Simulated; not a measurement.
Results of a calculation; reference values are marked as such.
The francium ion Fr2+, configuration [Xe] 4f14 5d9.5 6s2 6p5 6d0.5 (fractional occupations, a model configuration).

Code: a radial shooting solver on a logarithmic mesh with Libxc functionals. Model: Dirac Kohn-Sham, PBE, spin-unpolarised, spherical densities, finite nucleus; open shells fill j = l - 1/2 first; Fermi nuclear charge, rms radius 5.6951 fm.

Energy parts (eV):
part                       energy
total                  -661681.73
kinetic                 787731.25
electron-nucleus      -1686796.14
Hartree                 249141.14
exchange-correlation    -11757.98

Orbitals (lengths in bohr, moments of r in powers of bohr; r(90%) holds 90 % of the orbital's charge):
| orbital | occ. | eigenvalue (eV) | <r^2> | r(90%) |
|---|---|---|---|---|
| 1s1/2 | 2 | -101122.0 | 0.0003058 | 0.0273 |
| 2s1/2 | 2 | -18499.54 | 0.004546 | 0.0969 |
| 2p1/2 | 2 | -17818.12 | 0.003165 | 0.0843 |
| 2p3/2 | 4 | -14909.38 | 0.004337 | 0.0970 |
| 3s1/2 | 2 | -4578.448 | 0.02940 | 0.236 |
| 3p1/2 | 2 | -4266.554 | 0.02654 | 0.227 |
| 3p3/2 | 4 | -3606.542 | 0.03276 | 0.251 |
| 3d3/2 | 4 | -3098.085 | 0.02477 | 0.226 |
| 3d5/2 | 6 | -2960.524 | 0.02644 | 0.233 |
| 4s1/2 | 2 | -1123.342 | 0.1385 | 0.502 |
| 4p1/2 | 2 | -984.8222 | 0.1391 | 0.507 |
| 4p3/2 | 4 | -817.8454 | 0.1683 | 0.557 |
| 4d3/2 | 4 | -593.1794 | 0.1710 | 0.572 |
| 4d5/2 | 6 | -562.1026 | 0.1806 | 0.587 |
| 4f5/2 | 6 | -268.4212 | 0.1837 | 0.617 |
| 4f7/2 | 8 | -260.7973 | 0.1889 | 0.626 |
| 5s1/2 | 2 | -241.1606 | 0.6287 | 1.06 |
| 5p1/2 | 2 | -190.1448 | 0.6972 | 1.13 |
| 5p3/2 | 4 | -154.1729 | 0.8486 | 1.24 |
| 5d3/2 | 4 | -80.1254 | 1.158 | 1.48 |
| 5d5/2 | 5.5 | -75.0625 | 1.231 | 1.53 |
| 6s1/2 | 2 | -45.7394 | 3.289 | 2.44 |
| 6p1/2 | 2 | -32.2629 | 4.252 | 2.80 |
| 6p3/2 | 3 | -26.9216 | 5.311 | 3.13 |
| 6d3/2 | 0.5 | -12.1803 | 11.55 | 4.73 |
| 6d5/2 | 0 | -11.7639 | 12.28 | 4.88 |

The highest occupied level is 6d3/2 at -12.180 eV. The density falls to 0.001 e/bohr^3 at r = 4.13 bohr. The electron density at the nucleus is 4.087e+06 e/bohr^3.

Run time: the calculation behind this took 0.2 s on one thread (processor not recorded).
